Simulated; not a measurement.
Reactions of C$_{2}$H$_{6}$BBrS, SMILES `CC(Br)BS`.

Calculated with an electronic-structure code (gas phase, PBE0-D4/def2-TZVP geometries, no zero-point term in ΔE). CCSD(T)/CBS adds triple-zeta CCSD(T) − MP2 to the extrapolated MP2 energy (def2 sets, frozen cores). This one scheme is used for every species, atoms too. Functionals use def2-TZVPP. No spin–orbit coupling; open shells (•) take unrestricted orbitals. Spin–orbit coupling would lower the free atoms: a little for B, C, S; clearly for Br. For Br outer-core shells are correlated without core-valence functions, so the limit isn't a true one: a few kJ/mol of doubt a bond, and 10 to 20 or more in all where bonds break to atoms. Scalar relativity is left out up to krypton. Each species was taken in one conformer, which may not be the lowest. Close contacts that the SMILES don't draw, and that count in the energies: Br···B 2.28 Å in `BC(C)Br`.

```
                                       reaction  ωB97X-V (kJ/mol)  CCSD/CBS(def2) (kJ/mol)  CCSD(T)/CBS(def2) (kJ/mol)
            `CC(Br)BS` + HCl → `CC(Cl)BS` + HBr                12                       16                          17
            `CC(Br)BS` + `BS` → `BSBS` + `CCBr`               -50                      -49                         -48
                        `CC(Br)BS` → `CSB(C)Br`              -129                     -129                        -129
                        `CC(Br)BS` → `CCB(S)Br`              -121                     -123                        -121
       `CC(Br)BS` → B• + Br• + 2 C• + 6 H• + S•              3960                     3890                        3951
                 `CC(Br)BS` + H₂ → `CCBS` + HBr               -65                      -66                         -58
              `CC(Br)BS` + PH₃ → `PBS` + `CCBr`               -17                      -15                         -14
`CC(Br)BS` + `C[SiH2]N` → `N[SiH2]CBS` + `CCBr`               -21                      -18                         -17
  `CC(Br)BS` + `O[SiH3]` → `[SiH3]OBS` + `CCBr`              -116                     -115                        -111
              `CC(Br)BS` + H₂ → `BC(C)Br` + H₂S                58                       55                          60
```

Largest T1 diagnostic: 0.016, for `PBS`.

Wall-clock times of runs on species here (2 to 13 atoms): PBE0-D4/def2-TZVPP single point (19 runs), 0.05 to 4.6 s each on 2 to 4 threads; wB97X-V/def2-TZVPP single point (19 runs), 0.15 to 13 s each on 2 to 4 threads; PBE0-D4/def2-TZVP relaxation (19 runs), 0.15 to 63 s each on 2 to 4 threads; CCSD(T)/def2-TZVPP single point (19 runs), 0.1 s to 5.6 min each on 2 to 4 threads, plus one NVIDIA H100 GPU for one of the runs; PBE0-D4/def2-TZVP vibrational analysis (14 runs), 0.15 s to 4.3 min each on 2 to 4 threads. They ran on various AMD EPYC, Arm Neoverse and Intel Xeon processors (where recorded). Some hosts and some GPUs were shared with other jobs. The program was a development build.
